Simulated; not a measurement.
C7H14O, SMILES `CCCCCCC=O`, relaxed with RKS PBE-D4/def2-SVP from a rough embedded geometry. The force threshold is 0.03 eV/Å; the program also tests the step.

Total charge 0; spin multiplicity 1.

Start:

```xyz
22

C     2.976   -1.221   -0.407
C     1.637   -0.871   -1.043
C     0.561   -0.610    0.008
C    -0.782   -0.264   -0.631
C    -1.918   -0.112    0.384
C    -1.732    1.095    1.305
C    -1.692    2.381    0.536
O    -0.922    3.281    0.719
H     2.888   -2.119    0.201
H     3.318   -0.408    0.231
H     3.729   -1.396   -1.172
H     1.318   -1.691   -1.692
H     1.752    0.019   -1.666
H     0.890    0.211    0.647
H     0.445   -1.498    0.634
H    -1.051   -1.056   -1.334
H    -0.681    0.663   -1.200
H    -2.862   -0.002   -0.156
H    -1.985   -1.017    0.991
H    -0.829    1.002    1.909
H    -2.588    1.161    1.984
H    -2.475    2.451   -0.247
```

```tsv
step	energy (eV)	largest force (eV/Å)	largest move (Å)
1	-9515.2928	1.121	0.000
2	-9515.4276	0.254	0.073
3	-9515.4355	0.414	0.076
4	-9515.4398	0.240	0.029
5	-9515.4428	0.128	0.054
6	-9515.4446	0.024	0.035
7	-9515.4453	0.064	0.034
8	-9515.4463	0.204	0.109
9 (rejected)	-9515.4462	0.332	0.054
10	-9515.4480	0.079	0.027
11	-9515.4496	0.101	0.100
12	-9515.4500	0.160	0.107
13	-9515.4503	0.223	0.042
14	-9515.4506	0.083	0.090
15	-9515.4516	0.039	0.024
16	-9515.4524	0.069	0.034
17	-9515.4527	0.032	0.027
18	-9515.4528	0.022	0.013
```

End:

```xyz
22

C     3.003   -1.111   -0.390
C     1.633   -0.896   -1.033
C     0.534   -0.547   -0.023
C    -0.837   -0.325   -0.670
C    -1.994   -0.117    0.319
C    -1.778    1.029    1.332
C    -1.526    2.343    0.630
O    -0.461    2.928    0.609
H     2.979   -1.947    0.341
H     3.338   -0.205    0.157
H     3.779   -1.352   -1.145
H     1.335   -1.808   -1.598
H     1.698   -0.083   -1.791
H     0.835    0.368    0.532
H     0.460   -1.360    0.736
H    -1.085   -1.194   -1.318
H    -0.771    0.548   -1.358
H    -2.932    0.069   -0.250
H    -2.170   -1.052    0.894
H    -0.921    0.822    2.002
H    -2.693    1.135    1.955
H    -2.426    2.754    0.068
```

Run time 24 s (2 threads of an AMD EPYC 7R13 on a shared host and a share of an NVIDIA H100 80 GB); peak host memory 0.82 GiB.
